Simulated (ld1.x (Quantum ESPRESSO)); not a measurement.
## Building the TM potential for ytterbium (PBE, scalar-relativistic).

ld1.x (Quantum ESPRESSO) 7.5 was run on this input:

```
&input
   title='Yb', zed=70., rel=1, dft='PBE', iswitch=3,
   config='[Xe] 4f14 5d0.5 6s1.5 6p0',
   nld=4, rlderiv=3.75, eminld=-6.0, emaxld=5.0, deld=0.02
 /
 &inputp
   pseudotype=2, tm=.true., lloc=1,
   nlcc=.false.,
   file_pseudopw='Yb.UPF', file_wfcaegen='ae.wfc', file_wfcncgen='nc.wfc', file_beta='beta', file_chi='chi'
 /
4
5S  1  0   2.00   0.00  2.10  2.10  0.0
5D  3  2   0.50   0.00  3.45  3.45  0.0
4F  4  3  14.00   0.00  1.05  1.05  0.0
5P  2  1   6.00   0.00  2.05  2.05  0.0
 &test
   configts(1)='4f14 5s2 5p6 5d0.5 6s1.5 6p0'
 /
```

Command:

```bash
ld1.x < Yb.in > Yb.out
```

The program printed (shortened: banner, matrices, multipoles, cross overlaps and the repeated all-electron block are left out):

```
[... start of the log left out ...]

      Wfc   5S  rcut= 2.120  Using Troullier-Martins method

      Wfc   5D  rcut= 3.409  Using Troullier-Martins method

      Wfc   4F  rcut= 1.053  Using Troullier-Martins method

     ------------------- End of pseudopotential generation -------------------

     Computing logarithmic derivative in   3.74445

       Warning: n=4, l=3 expected 0 nodes, found 1
       Setting wfc to zero for this iteration
       (This warning will only be printed once per wavefunction)

       Warning: n=1, l=0 expected 0 nodes, found 1
       Setting wfc to zero for this iteration
       (This warning will only be printed once per wavefunction)

       Warning: n=2, l=1 expected 0 nodes, found 1
       Setting wfc to zero for this iteration
       (This warning will only be printed once per wavefunction)

       Warning: n=3, l=2 expected 0 nodes, found 1
       Setting wfc to zero for this iteration
       (This warning will only be printed once per wavefunction)

     [... 2 repeated lines left out ...]
       (This warning will only be printed once per wavefunction)

 %%%%%%%%%%%%%%%%%%%%%%%%%%%%%%%%%%%%%%%%%%%%%%%%%%%%%%%%%%%%%%%%%%%%%%%%%%%%%%
     Error in routine run_pseudo (1):
     Errors in PS-KS equation
 %%%%%%%%%%%%%%%%%%%%%%%%%%%%%%%%%%%%%%%%%%%%%%%%%%%%%%%%%%%%%%%%%%%%%%%%%%%%%%

     stopping ...
```

The run stopped because the pseudo-atom solver did not find the valence states with the expected number of nodes, which is the usual sign of a ghost state.

The run took about 0.89 s on one core of a shared server CPU.
